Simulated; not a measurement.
Reaction (formal exchange of groups at the Si–C bond): `F/C(Cl)=C\[SiH3]` + `N=C=C(F)[SeH]` → `N=C=C([SiH3])[SeH]` + `F/C=C(\F)Cl`

Calculated with an electronic-structure code (gas phase, PBE0-D4/def2-TZVP geometries, no zero-point term in ΔE). CBS: MP2 limit from def2 TZ/QZ plus the TZ coupled-cluster correction, frozen cores. Double bonds are as drawn, so ΔE can hold a change between cis and trans. Functionals use def2-TZVPP. For Se outer-core shells are correlated without core-valence functions, which leaves a few kJ/mol of doubt a bond. Scalar relativity is left out up to krypton. Each species was taken in one conformer, which may not be the lowest.

`F/C(Cl)=C\[SiH3]`:

Z-matrix (Å, degrees):
```
Si
C 1 1.863
H 1 1.485 2 110.9
H 1 1.485 2 110.9 3 120.9
H 1 1.484 2 107.7 3 -119.5
C 2 1.321 1 122.6 3 -62.2
H 2 1.083 1 120.9 3 117.8
Cl 6 1.709 2 126.5 1 -179.9
F 6 1.327 2 122.4 1 0.1
```

`N=C=C(F)[SeH]`:

Cartesian coordinates in Å:
```
N -1.245 1.344 0.835
C -0.603 0.583 0.133
C -0.033 -0.325 -0.621
F 0.104 -0.125 -1.947
Se 0.529 -1.954 0.119
H -0.716 2.092 1.283
H 1.964 -1.615 0.199
```

`N=C=C([SiH3])[SeH]`:

```xyz
10

N    -0.200    2.171   -1.369
C    -0.230    1.239   -0.595
C    -0.142    0.286    0.298
Si    0.979   -1.174    0.124
Se   -1.174    0.504    1.903
H    -0.849    2.176   -2.151
H     1.976   -1.183    1.224
H     1.671   -1.110   -1.191
H     0.178   -2.424    0.203
H    -2.209   -0.486    1.555
```

`F/C=C(\F)Cl`:

```xyz
6

F     1.430    0.305   -1.080
C     0.321   -0.247   -0.597
C    -0.251    0.223    0.500
F     0.234    1.251    1.170
Cl   -1.669   -0.444    1.162
H    -0.064   -1.087   -1.156
```

CCSD(T)/CBS gives -8.0 kcal/mol.

Another level gave -7.6 kcal/mol. Which?
A. PBE-D4/def2-TZVPP
B. HF/def2-TZVPP
C. B2PLYP/def2-TZVPP
D. SCS-MP2/def2-TZVPP

C. B2PLYP -7.6, HF/def2-TZVPP -10.2, SCS-MP2/def2-TZVPP -8.7, PBE-D4 -6.1 kcal/mol.

Largest T1 diagnostic among the species: 0.013.

From PBE to PBE0 (25 % exact exchange), in def2-TZVPP and without D4, ΔE moves by −1.6 kcal/mol. The D4 term adds −0.8 kcal/mol with B3LYP and −0.5 kcal/mol with PBE0; it sums over pairs of atoms, weighted by their polarisabilities, and B3LYP, whose exchange is more repulsive, gets the larger term. In def2-TZVPP, CCSD(T) changes the Hartree–Fock value by +2.4 kcal/mol (the triples alone add +0.2 kcal/mol) and MP2 changes it by +1.1 kcal/mol.

B3LYP here is the variant with VWN-RPA as its local correlation; programs differ in this.

CCSD(T)/CBS has its own doubt, a few kJ/mol and more with outer-core shells, so smaller differences from it don't rank the levels.

Wall times of runs on species here (6 to 10 atoms): PBE0-D4/def2-TZVPP single point (4 runs), 1 to 4.1 s each; PBE-D4/def2-TZVPP single point (4 runs), 0.85 to 3 s each; PBE0-D4/def2-TZVP relaxation (4 runs), 9.5 to 58 s each; CCSD(T)/def2-TZVPP single point (4 runs), 21 s to 4 min each; PBE0-D4/def2-TZVP vibrational analysis (2 runs), 32 s to 3.4 min each. They ran on 2 to 4 threads of various Arm Neoverse and Intel Xeon processors (where recorded). Some hosts were shared with other jobs. The program was a development build.
